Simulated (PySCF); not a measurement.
# Computed structure and properties of [No(CO)]2+

System: [No(CO)]2+ (singlet); start: template (C∞v). Method: PySCF 2.14.0, RKS PBE0, No Stuttgart RSC 1997 with ECP60, C def2-SVP, O def2-SVP; non-relativistic Hamiltonian with scalar-relativistic core potentials where named; density fitting; no spin-orbit coupling.

Input of the relaxation:

```python
mol = gto.M(atom='''
No     0.00000     0.00000    -0.30611
C      0.00000     0.00000     2.17609
O      0.00000     0.00000     3.32609''',
    basis={'No': 'Stuttgart RSC 1997', 'C': 'def2-SVP', 'O': 'def2-SVP'},
    ecp={'No': 'Stuttgart RSC 1997'},
    charge=2, spin=0)
mf = dft.RKS(mol, xc='PBE0')
mf.grids.atom_grid = (50, 194)  # f atoms: unpruned, at least (60, 302)
mf = mf.density_fit()  # fitting sets: No AutoAux, C def2-universal-JKFIT, O def2-universal-JKFIT
mf.conv_tol = 1e-08; mf.max_cycle = 55
mf.kernel(dm0)  # dm0: converged density of the start geometry
# quasi-Newton relaxation in Cartesian coordinates to a largest gradient under 0.00045 Eh/bohr, steps kept in the point group
```

Run from Python with OMP_NUM_THREADS=2; the lines above give its settings. Where DIIS fails, smearing, a level shift and second-order steps follow.
It took 41 s on 2 threads of Arm Neoverse V1 (shared host), from the converged density of the start.

Course of the relaxation:

```csv
step,energy above end (eV),largest force component within the symmetry (eV/Å)
0,0.1487,5.437
1,0.0480,1.798
2,0.0267,0.877
3,0.0107,0.353
4,0.0008,0.077
5,0.0000,0.022
6,0.0000,0.002
```

Relaxed geometry (C∞v):

```xyz
3

No    0.0000    0.0000   -0.4023
C     0.0000    0.0000    2.2421
O     0.0000    0.0000    3.3562
```

| contact | Å |
| --- | --- |
| No1–C2 (CO) | 2.644 |

On the finer grid (75, 302):

| Property | Result |
| --- | --- |
| HOMO | -20.92 eV |
| LUMO | -13.47 eV |
| Dipole about the centre of mass | 0.12 D |
| Set of Mulliken populations of No1 outside the core potential | s 4.08, p 12.02, d 10.07, f 14.00 |
| D3(BJ) dispersion energy (not in the energies) | -0.052 eV |

```csv
atom,Mulliken (e),Löwdin (e),spin (e)
No1,1.83,1.69,0.00
C2,-0.01,0.04,0.00
O3,0.18,0.27,0.00
```

On the grid (50, 194), as all that follows. Harmonic modes: a minimum; lowest 202 cm⁻¹ (negative: unstable), highest 2396 cm⁻¹, zero-point energy 0.190 eV.

Taking off one CO (charge 0, singlet; the rest: singlet) in vacuum, both parts rigid, costs 1.39 eV; the small basis without counterpoise inflates it. Parting with an electron moved from the ligand to the metal can be far cheaper, even downhill.

Rigid scan of CO along the line from its metal:

```tsv
distance to C2 (Å)	energy (eV)
2.34	0.253
2.44	0.099
2.54	0.022
2.64	0.000
2.74	0.017
2.84	0.061
3.04	0.193
```

One start shape was tried, so this needn't be the lowest isomer.

No other spin state of this charge was computed.
